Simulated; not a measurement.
Species: GaAs, charge 0, triplet. GaAs (SMILES [Ga]=[As], triplet).
B3LYP-D3(BJ)/def2-TZVP minimum from the program:
```
Ga
As 1 2.3543
```
Charge 0, spin multiplicity 3. The coupled-cluster reference is the ³Π state (one σ and one π electron unpaired), an excited state of GaAs. The ground state is ³Σ⁻, with a longer bond, so the energies below aren't its atomisation energy.

Quantity: atomisation energy (electronic, to ground-state atoms), in kcal/mol. Radicals and triplets start from unrestricted determinants; spin-orbit coupling is neglected. Correlated methods leave the cores frozen (noble-gas shells, and filled d and f shells in the p block). No relativity. CBS(X,Y): correlation extrapolated as X^-3, Hartree-Fock from the larger set (Q,5: extrapolated as (X+1)exp(-9√X)). A bracket is a step between two methods taken in the basis named. Double hybrids freeze cores in their MP2 part. For partners of very few electrons the exact lower level stands in for a higher one. The UHF reference of AsGa ([Ga]=[As], triplet) is spin-contaminated (<S^2> up to 0.08 over the pure value in the sets run). The determinant of AsGa ([Ga]=[As], triplet) is a saddle point of the SCF energy; a lower one exists, which strains HF and MP2.

CCSD(T)/CBS(cc-pVQZ,cc-pV5Z) + [CCSDT(Q) - CCSD(T)]/cc-pV5Z + [CCSDTQ - CCSDT(Q)]/cc-pVDZ gives 41.9 kcal/mol.

How far off this value is PBE/def2-TZVPD, in which direction, and how far these levels: PBE0/def2-TZVPD, wB97M-V/def2-TZVPD, B2PLYP/def2-TZVPD, CCSD(T)/CBS(cc-pVQZ,cc-pV5Z)?

PBE gives 49.5 kcal/mol, 7.6 kcal/mol above it. Differences of the others: PBE0/def2-TZVPD 2.6; wB97M-V/def2-TZVPD 1.1; B2PLYP/def2-TZVPD -1.6; CCSD(T)/CBS(cc-pVQZ,cc-pV5Z) -0.8 kcal/mol.
